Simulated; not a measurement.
Program: an electronic-structure code. Geometries: PBE0-D4/def2-TZVP. ΔE: electronic, gas phase. CBS: MP2 limit from def2 TZ/QZ plus the TZ coupled-cluster correction, frozen cores. DFT in def2-TZVPP. Each species was taken in one conformer, which may not be the lowest.

Consider the ligand exchange at a B–C bond: `BC(F)[SiH2]F` + `C=CCN` → `BNCC=C` + `FC[SiH2]F`.

Q: Is it downhill or uphill in electronic energy at CCSD(T)/CBS, and by how much? (Best estimate.)

A: Computed: Downhill: ΔE = -1.51 eV.

Q: What do these levels give: r2SCANh-D4, BHLYP-D4, r2SCAN, HF/def2-SVP, MP2/def2-TZVPP, SCS-MP2/def2-TZVPP? (An estimate is asked.)

A: The calculation gave: r2SCANh-D4 -1.48, BHLYP-D4 -1.53, r2SCAN -1.47, HF/def2-SVP -1.59, MP2/def2-TZVPP -1.55, SCS-MP2/def2-TZVPP -1.56 eV.

Largest T1 diagnostic among the species: 0.013.

Leaving LDA and LC-ωPBE aside and taking each functional with its dispersion term where it has one, the values, not all of them listed here, spread over 0.10 eV, from CAM-B3LYP-D4 to revPBE-D4. LDA lies −0.06 eV from PBE without D4. At CCSD(T), def2-SVP lies −0.16 eV from the extrapolated value and def2-TZVPP −0.02 eV.

Wall-clock times of runs on species here (8 to 13 atoms): revPBE-D4/def2-TZVPP single point (4 runs), 0.85 to 2.2 s each; CCSD(T)/def2-TZVPP single point (4 runs), 61 s to 2.8 min each. They ran on 2 to 4 threads of Arm Neoverse V1 or Arm Neoverse V2 (where recorded). Some hosts were shared with other jobs. The program was a development build.
